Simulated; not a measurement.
Values are calculated unless marked as measured or tabulated.
Minus the highest occupied eigenvalue as an estimate of the ionisation energy, Pb to Pb19+. The LB94 potential has the -1/r tail that LDA and GGA lack but no energy functional. Code: a radial shooting solver on a logarithmic mesh with Libxc functionals. Model: scalar-relativistic Kohn-Sham, LB94 model potential, spin-polarised, spherical densities, finite nucleus; open shells are filled with parallel spins first (spin-orbit coupling, left out, can overturn this in heavy ions); Fermi nuclear charge, rms radius 5.5012 fm.

species           configuration     HOMO  -e(HOMO) (eV)  <r> (bohr)  IE, NIST (eV)       kind
Pb                     [Hg] 6p2    6p up          7.529        3.16          7.417       exp.
Pb+                    [Hg] 6p1    6p up         14.920        2.86         15.032       exp.
Pb2+                       [Hg]       6s         34.581        2.12         31.937       exp.
Pb3+         [Xe] 4f14 5d10 6s1    6s up         45.579        2.05         42.333       exp.
Pb4+             [Xe] 4f14 5d10       5d         70.726        1.26           68.8  semi-emp.
Pb5+              [Xe] 4f14 5d9  5d down         87.430        1.23             83     theory
Pb6+              [Xe] 4f14 5d8  5d down         104.93        1.19            100     theory
Pb7+              [Xe] 4f14 5d7  5d down         123.20        1.17            120     theory
Pb8+              [Xe] 4f14 5d6  5d down         142.24        1.14            138     theory
Pb9+              [Xe] 4f14 5d5    5d up         163.28        1.12            158     theory
Pb10+             [Xe] 4f14 5d4    5d up         183.37        1.10            182     theory
Pb11+             [Xe] 4f14 5d3    5d up         204.06        1.08            203     theory
Pb12+             [Xe] 4f14 5d2    5d up         225.32        1.06            224     theory
Pb13+             [Xe] 4f14 5d1    5d up         247.19        1.04            245  semi-emp.
Pb14+                 [Xe] 4f14       5p         347.97       0.895            338  semi-emp.
Pb15+    [Kr] 4d10 4f14 5s2 5p5  5p down         373.57       0.884            374     theory
Pb16+    [Kr] 4d10 4f14 5s2 5p4  5p down         399.74       0.873            401     theory
Pb17+    [Kr] 4d10 4f14 5s2 5p3    5p up         427.28       0.867            427     theory
Pb18+    [Kr] 4d10 4f14 5s2 5p2    5p up         454.07       0.857            478     theory
Pb19+    [Kr] 4d10 4f14 5s2 5p1    5p up         481.39       0.847            507     theory

Reference values: NIST Atomic Spectra Database (exp. = measured, semi-emp. = semi-empirical, theory = theoretical value adopted there). Open shells are spherical and high-spin; term and fine-structure splittings are not resolved. Spin-orbit splitting is averaged out at the scalar-relativistic level.

Timing: 20 timed runs behind this took 0.22 to 3 s of wall time each (median 0.23 s), on one thread (processor not recorded).
